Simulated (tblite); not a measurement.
C6H9ClGeN2.
SMILES with atom numbers: `[NH2:1][Ge@H:2]([Cl:3])[CH2:4][c:5]1[cH:6][cH:7][n:8][cH:9][cH:10]1` (hydrogens: H11, H12 on N1; H13 on Ge2; H14, H15 on C4; H16 on C6; H17 on C7; H18 on C9; H19 on C10)

Computed with GFN2-xTB (tblite), gas phase: L-BFGS steps from a force-field or distance-geometry start until the largest atomic force falls under 0.01 eV/Å.

Step 0: E = -810.4202 eV
```
atom  x, y, z in Å  |  force x, y, z in eV/Å
N1     -2.5265    0.1848   -1.0732   -0.370   1.409  -0.016
Ge2    -2.1261    0.4632    0.7157   -0.694   0.287   0.157
Cl3    -1.5357    2.5200    1.0348   -0.134  -0.302  -0.053
C4     -0.6606   -0.7131    1.2408    0.700  -0.825   0.823
C5      0.5514   -0.4508    0.4132    0.183  -0.014  -0.325
C6      1.4844    0.5169    0.7969    0.371   0.165  -0.044
C7      2.5927    0.7827   -0.0210   -1.201  -1.566  -0.953
N8      2.7552    0.1114   -1.1839   -0.509  -0.369   0.028
C9      1.8567   -0.8319   -1.5971    0.096   1.515   2.030
C10     0.7309   -1.1226   -0.8071    0.845   0.481  -0.168
H11    -1.7167    0.5200   -1.6257   -0.689  -0.306   0.192
H12    -3.3318    0.8259   -1.2952    0.981  -0.882  -0.068
H13    -3.3709    0.1416    1.6021    0.240   0.188  -0.357
H14    -0.4271   -0.5562    2.3210   -0.156  -0.060  -0.675
H15    -0.9912   -1.7664    1.1317    0.149   0.547  -0.011
H16     1.3628    1.0652    1.7386   -0.013  -0.292  -0.407
H17     3.3229    1.5246    0.2819   -0.001  -0.236  -0.387
H18     2.0017   -1.3489   -2.5377    0.309   0.321   0.167
H19     0.0182   -1.8571   -1.1431   -0.108  -0.059   0.068
```

Step 1: E = -810.5997 eV
```
atom  x, y, z in Å  |  force x, y, z in eV/Å
N1     -2.5318    0.2050   -1.0734    0.149   0.523   0.479
Ge2    -2.1360    0.4673    0.7179   -0.295   0.075   0.133
Cl3    -1.5376    2.5157    1.0340   -0.122  -0.236  -0.028
C4     -0.6506   -0.7249    1.2525    0.451  -0.226   0.020
C5      0.5540   -0.4510    0.4086    0.048   0.062   0.105
C6      1.4897    0.5193    0.7962   -0.203  -0.266  -0.086
C7      2.5755    0.7604   -0.0346   -0.048  -0.115  -0.094
N8      2.7479    0.1062   -1.1835    0.127   0.025  -0.077
C9      1.8580   -0.8103   -1.5681    0.189   0.152  -0.095
C10     0.7430   -1.1157   -0.8095   -0.257   0.027   0.315
H11    -1.7266    0.5157   -1.6229   -0.360  -0.152  -0.029
H12    -3.3178    0.8133   -1.2962    0.130  -0.187  -0.312
H13    -3.3675    0.1443    1.5970    0.111   0.167  -0.283
H14    -0.4294   -0.5571    2.3114    0.003  -0.022  -0.145
H15    -0.9891   -1.7586    1.1315    0.073   0.149  -0.014
H16     1.3627    1.0610    1.7328    0.034  -0.170  -0.267
H17     3.3229    1.5212    0.2763   -0.437  -0.685  -0.569
H18     2.0062   -1.3443   -2.5353    0.187   0.670   0.823
H19     0.0166   -1.8579   -1.1422    0.219   0.208   0.121
```

Step 2: E = -810.6613 eV
```
atom  x, y, z in Å  |  force x, y, z in eV/Å
N1     -2.5305    0.2186   -1.0653    0.219   0.122   0.610
Ge2    -2.1434    0.4695    0.7207    0.013  -0.032   0.151
Cl3    -1.5401    2.5107    1.0334   -0.107  -0.167  -0.002
C4     -0.6407   -0.7316    1.2557    0.128   0.094  -0.205
C5      0.5555   -0.4500    0.4092   -0.123  -0.098   0.151
C6      1.4875    0.5154    0.7946   -0.032  -0.145  -0.120
C7      2.5706    0.7531   -0.0394   -0.026   0.056   0.120
N8      2.7483    0.1053   -1.1847    0.297   0.134  -0.108
C9      1.8616   -0.8026   -1.5628   -0.213  -0.140  -0.064
C10     0.7415   -1.1136   -0.8048   -0.017   0.077   0.113
H11    -1.7350    0.5121   -1.6228   -0.097  -0.069  -0.156
H12    -3.3122    0.8072   -1.3017   -0.236   0.081  -0.379
H13    -3.3648    0.1477    1.5910   -0.003   0.138  -0.212
H14    -0.4299   -0.5576    2.3066    0.080  -0.003   0.103
H15    -0.9873   -1.7542    1.1313    0.042  -0.068  -0.031
H16     1.3632    1.0571    1.7269    0.031  -0.107  -0.161
H17     3.3155    1.5088    0.2654   -0.313  -0.530  -0.469
H18     2.0104   -1.3319   -2.5208    0.193   0.509   0.566
H19     0.0200   -1.8546   -1.1399    0.163   0.147   0.093
```

Step 3: E = -810.7190 eV
```
atom  x, y, z in Å  |  force x, y, z in eV/Å
N1     -2.5250    0.2365   -1.0428   -0.015   0.027   0.313
Ge2    -2.1505    0.4712    0.7274    0.359  -0.079   0.200
Cl3    -1.5453    2.5015    1.0327   -0.070  -0.042   0.048
C4     -0.6278   -0.7365    1.2552   -0.346   0.254  -0.140
C5      0.5536   -0.4522    0.4127   -0.011  -0.070   0.102
C6      1.4867    0.5093    0.7900   -0.131  -0.125  -0.004
C7      2.5620    0.7438   -0.0429    0.121   0.064  -0.039
N8      2.7550    0.1072   -1.1884    0.057   0.027  -0.026
C9      1.8582   -0.7955   -1.5532    0.000   0.009  -0.018
C10     0.7434   -1.1082   -0.7992   -0.125  -0.039   0.057
H11    -1.7459    0.5065   -1.6263    0.100  -0.057  -0.164
H12    -3.3115    0.8020   -1.3163   -0.261   0.057  -0.267
H13    -3.3622    0.1546    1.5797   -0.165   0.080  -0.091
H14    -0.4285   -0.5583    2.3038    0.132   0.003   0.222
H15    -0.9844   -1.7512    1.1302    0.025  -0.209  -0.044
H16     1.3644    1.0504    1.7169    0.034  -0.008  -0.009
H17     3.3019    1.4848    0.2434    0.028  -0.100  -0.199
H18     2.0198   -1.3081   -2.4947    0.167   0.138   0.017
H19     0.0263   -1.8485   -1.1355    0.099   0.071   0.044
```

Task: Estimate the geometry and energy of step 4. (The exact step hangs on the optimiser's Hessian estimate; all steps are aligned on step 3, rigid shifts and turns removed.)

Result: E = -810.7328 eV, largest force 0.345 eV/Å
```
atom  x, y, z in Å  |  force x, y, z in eV/Å
N1     -2.5243    0.2431   -1.0323   -0.025   0.114   0.044
Ge2    -2.1471    0.4706    0.7326    0.277  -0.031   0.172
Cl3    -1.5479    2.4982    1.0333   -0.044   0.009   0.071
C4     -0.6296   -0.7344    1.2536   -0.320   0.124   0.036
C5      0.5535   -0.4536    0.4149   -0.094  -0.102   0.057
C6      1.4841    0.5056    0.7889    0.067   0.000  -0.028
C7      2.5612    0.7412   -0.0456   -0.022   0.007   0.042
N8      2.7569    0.1076   -1.1897    0.042   0.035  -0.009
C9      1.8583   -0.7920   -1.5499   -0.100  -0.061   0.014
C10     0.7417   -1.1073   -0.7965    0.054   0.030  -0.013
H11    -1.7478    0.5038   -1.6296    0.006  -0.106  -0.043
H12    -3.3144    0.8005   -1.3244   -0.148  -0.028  -0.159
H13    -3.3641    0.1578    1.5750   -0.166   0.067  -0.070
H14    -0.4262   -0.5585    2.3060    0.097  -0.019   0.113
H15    -0.9831   -1.7533    1.1292    0.036  -0.127  -0.028
H16     1.3652    1.0484    1.7138    0.027   0.012   0.028
H17     3.2989    1.4768    0.2343    0.157   0.066  -0.094
H18     2.0252   -1.2995   -2.4876    0.145   0.030  -0.130
H19     0.0296   -1.8457   -1.1336    0.009  -0.020  -0.002
```

The energy changes by -0.0138 eV. The first-order estimate −F·Δx gives -0.0200 eV and the mean of the old and new forces, exact on a quadratic surface, -0.0137 eV. The step makes an angle of 46° with the force vector and moves no atom by more than 0.012 Å.

The cost below is that of the whole relaxation. On an Arm Neoverse V2 with one thread, on a shared host, this took 0.48 s.
